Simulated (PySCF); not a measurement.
A GIAO shielding run with PySCF 2.14.0 with density-fitted response routines (density fitting, scalar relativity only through the core potential, gas phase) on In(NMe2Et)H3, C₄H₁₄InN:

```
$ OMP_NUM_THREADS=1 python probes_run.py task.json out

{"job": {"kind": "nmr", "xc": "PBE0", "basis": {"default": "pcSseg-1", "In": "def2-TZVP"}}, "charge": 0, "multiplicity": 1}
In     0.490723    -0.071719    -2.212213
N      0.396431    -0.068674     0.201688
C      1.451822    -0.982411     0.633865
C      0.681318     1.285001     0.669033
C     -0.903261    -0.566842     0.681175
C     -2.102880     0.255477     0.259688
H      1.502696    -1.039642     1.738155
H      2.421498    -0.642208     0.246374
H      1.255867    -1.988867     0.237584
H     -0.061085     1.991301     0.276982
H      0.680353     1.337342     1.775202
H      1.669877     1.595356     0.302725
H     -1.007451    -1.591769     0.292518
H     -0.866294    -0.644692     1.787702
H     -3.020654    -0.251300     0.591318
H     -2.152191     0.365397    -0.833727
H     -2.105340     1.260463     0.706010
H      2.229792     0.060977    -2.292109
H     -0.454008     1.354247    -2.553551
H     -0.244793    -1.643297    -2.409060
```

Hardware: 1 thread of an Arm Neoverse V1, shared host. The job also computes population analyses, field gradients.

Task: How large is the calculation?

Result: 66 electrons, 205 basis functions and 1033 auxiliary functions.

Task: How long does it take, and how much memory does it need?

Result: 49 s of wall time, with 13 SCF cycles and 4 response iterations; peak memory 1.3 GiB. Times on a shared host scatter by some tens of per cent.

Task: And these other runs on the same molecule and hardware: GIAO shielding at KT2/pcSseg-1 (def2-TZVP on In)?

Result: KT2/pcSseg-1 (def2-TZVP on In): 205 functions, 61 s.
